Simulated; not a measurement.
The numbers below are computed, except where a source is named.
All-electron atom: Ac in [Rn] 6d1 7s1 7d1 (not the ground configuration).

Level of theory: Dirac Kohn-Sham, XLYP, spin-unpolarised, spherical densities, finite nucleus; open shells are shared between the two j in proportion to 2j + 1; Fermi nuclear charge, rms radius 5.6697 fm (a radial shooting solver on a logarithmic mesh with Libxc functionals).

Energy parts (Ry):
part                        energy
total                  -51551.5796
kinetic                 62012.9208
electron-nucleus      -132011.2282
Hartree                 19352.2690
exchange-correlation     -905.5412

Orbitals (lengths in bohr, moments of r in powers of bohr; <r^-3> diverges for s and p1/2; r(90%) holds 90 % of the orbital's charge):
orbital  occ.  eigenvalue (Ry)  r(90%)   <1/r>      <r>  <r^-3>
1s1/2       2        -7847.828  0.0265   115.6  0.01433       -
2s1/2       2        -1447.557  0.0938   29.03  0.05945       -
2p1/2       2        -1395.500  0.0815   29.00  0.04832       -
2p3/2       4        -1156.586  0.0945   21.93  0.05814   31340
3s1/2       2        -361.0552   0.228   10.60   0.1546       -
3p1/2       2        -337.1513   0.220   10.51   0.1455       -
3p3/2       4        -282.6019   0.244   8.650   0.1632    7662
3d3/2       4        -243.8403   0.219   8.552   0.1410    1358
3d5/2       6        -232.5842   0.226   8.164   0.1463    1065
4s1/2       2        -89.82991   0.484   4.535   0.3376       -
4p1/2       2        -79.12548   0.488   4.427   0.3365       -
4p3/2       4        -65.15146   0.538   3.784   0.3724    1980
4d3/2       4        -47.84893   0.551   3.600   0.3710   326.3
4d5/2       6        -45.25812   0.566   3.464   0.3820   249.3
4f5/2       6        -22.58384   0.587   3.180   0.3761   59.83
4f7/2       8        -21.93138   0.595   3.129   0.3817   56.22
5s1/2       2        -19.42309    1.01   1.981   0.7150       -
5p1/2       2        -15.38608    1.07   1.869   0.7478       -
5p3/2       4        -12.24838    1.18   1.634   0.8281   442.4
5d3/2       4         -6.34660    1.38   1.402   0.9451   58.22
5d5/2       6         -5.89267    1.43   1.353   0.9747   43.85
6s1/2       2         -3.18572    2.28  0.8254    1.602       -
6p1/2       2         -2.06537    2.60  0.7247    1.806       -
6p3/2       4         -1.56960    2.95  0.6298    2.043   67.56
7s1/2       1         -0.45327    5.87  0.3094    4.074       -
6d3/2     0.4         -0.37389    4.86  0.4019    3.178   4.294
6d5/2     0.6         -0.34129    5.09  0.3835    3.324   3.108
7d3/2     0.4         -0.04329    17.6  0.1033    11.96  0.2409
7d5/2     0.6         -0.04142    18.1  0.1006    12.28  0.1843

The highest occupied level is 7d5/2 at -0.563 eV. The density falls to 0.001 e/bohr^3 at r = 4.98 bohr. Summed over all electrons, <r^2> = 251.9 bohr^2, which gives a Langevin (diamagnetic) susceptibility term of -199 x 10^-6 cm^3/mol.

Cost: the run behind this needed 0.33 s (wall time) on one thread (processor not recorded).
